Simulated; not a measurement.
Start from `N#C[O][GaH2]` and change one atom or group to get `BOC#N`.

PBE0-D4/def2-TZVP geometries, multiplicity 1.

Scalar relativity is left out up to krypton.

```tsv
property	`N#C[O][GaH2]`
size of the dipole moment (PBE/def2-TZVPP) / D	5.67
HOMO energy (B3LYP/def2-TZVPP) / eV	-7.99
LUMO energy (PBE/def2-TZVPP) / eV	-3.19
LUMO energy (ωB97M-V/def2-TZVPP) / eV	-0.67
HOMO energy (PBE/def2-TZVPP) / eV	-6.89
HOMO–LUMO gap (PBE0/def2-TZVPP) / eV	5.83
```

Task: What does the change do to each property? (Estimate.)

Result: Computed: 
```json
{"property": "size of the dipole moment (PBE/def2-TZVPP) / D", "`BOC#N`": "3.18", "shift": "-2.49"}
{"property": "HOMO energy (B3LYP/def2-TZVPP) / eV", "`BOC#N`": "-9.23", "shift": "-1.24"}
{"property": "LUMO energy (PBE/def2-TZVPP) / eV", "`BOC#N`": "-3.03", "shift": "0.16"}
{"property": "LUMO energy (ωB97M-V/def2-TZVPP) / eV", "`BOC#N`": "-0.02", "shift": "0.65"}
{"property": "HOMO energy (PBE/def2-TZVPP) / eV", "`BOC#N`": "-8.15", "shift": "-1.26"}
{"property": "HOMO–LUMO gap (PBE0/def2-TZVPP) / eV", "`BOC#N`": "7.48", "shift": "1.65"}
```

With PBE0 the HOMO falls by 1.26 eV and the LUMO rises by 0.39 eV, so the gap widens by about 1.65 eV. PBE moves the HOMO by -1.26 eV and ωB97M-V by -1.28 eV. Dipoles are sizes alone; their direction can turn.

B3LYP here is the variant with VWN-RPA as its local correlation; programs differ in this.

Wall times of runs on species here (6 atoms): PBE0-D4/def2-TZVPP single point (2 runs), 1.6 to 2.1 s each; B97M-V/def2-TZVPP single point (2 runs), 6 to 7 s each; wB97M-V/def2-TZVPP single point (2 runs), 6.5 to 8 s each; PBE0-D4/def2-TZVP relaxation (2 runs), 15 to 57 s each; PBE0-D4/def2-TZVP vibrational analysis (2 runs), 47 to 67 s each. They ran on 2 threads of Arm Neoverse V1 or Arm Neoverse V2. The hosts were shared, and the program was a development build.
